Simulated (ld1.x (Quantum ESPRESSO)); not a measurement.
Po, TM: configuration errors across variants

```json
{"Element": "Po (Z = 84)", "Generator": "ld1.x (Quantum ESPRESSO) 7.5", "Type": "norm-conserving Troullier–Martins (Kleinman–Bylander form)", "Functional": "PBE", "Relativity": "scalar-relativistic", "Frozen core": "[Xe] 4f14 5d10", "Valence charge": "6", "Reference configuration": "6s2 6p2 (charge +2)", "Partial waves": "6s (bound): rc 1.45 bohr; 6d channel at 0.35 Ry: rc 1.75 bohr; 6p (bound): rc 2.05 bohr", "Local potential": "the p channel", "Core correction": "none"}
```

All-electron excitation energies from the reference (eV): (1) 6s2 6p4 -26.204; (2) 6s2 6p3 -16.995; (3) 6s2 6p1 25.508; (4) 6s2 6p0 60.106; (5) 6s1 6p5 -14.748; (6) 6s0 6p6 -2.973; (7) 6s1 6p4 -4.840.

2 further variants failed, have other tests or too few solved ones, and are left out.

A true bound ghost makes a file unfit for plane-wave use even where its test errors are small: the radial tests pick states by their node count and pass the ghost by.

Errors AE − PS in meV (a dash: test not solved or not reliable):

```tsv
change	(1)	(2)	(3)	(4)	(5)	(6)	(7)	bound ghosts
base	+39	+17	+8.5	+131	+80	+206	+53	d
wave 6s (bound): rc 1.45 bohr becomes 6s (bound): rc 1.22 bohr	+34	+15	+4.7	+110	+44	+222	+19	d
wave 6s (bound): rc 1.45 bohr becomes 6s (bound): rc 1.48 bohr	+39	+17	+8.2	+129	+78	+182	+51	d
wave 6s (bound): rc 1.45 bohr becomes 6s (bound): rc 1.62 bohr	+38	+16	+7.0	+121	+73	+133	+47	d
wave 6s (bound): rc 1.45 bohr becomes 6s (bound): rc 1.78 bohr	+37	+16	+5.9	+115	+70	+133	+46	d
wave 6s (bound): rc 1.45 bohr becomes 6s (bound): rc 1.90 bohr	+36	+16	+5.7	+114	+71	+136	+46	d
wave 6s (bound): rc 1.45 bohr becomes 6s (bound): rc 2.00 bohr	+37	+16	+5.9	+115	+70	+133	+46	d
wave 6s (bound): rc 1.45 bohr becomes 6s (bound): rc 2.20 bohr	+38	+16	+7.1	+121	+70	+125	+44	d
```

(1) Give the same row for: wave 6s (bound): rc 1.45 bohr becomes 6s (bound): rc 1.36 bohr.

Results:

(1) +39, +17, +8.3, +128, +82, +243, +54; bound ghosts: d.

Time and hardware: 9 timed runs behind this took 1.6 to 2.3 s of wall time each (median 1.7 s), on one thread (processor not recorded).
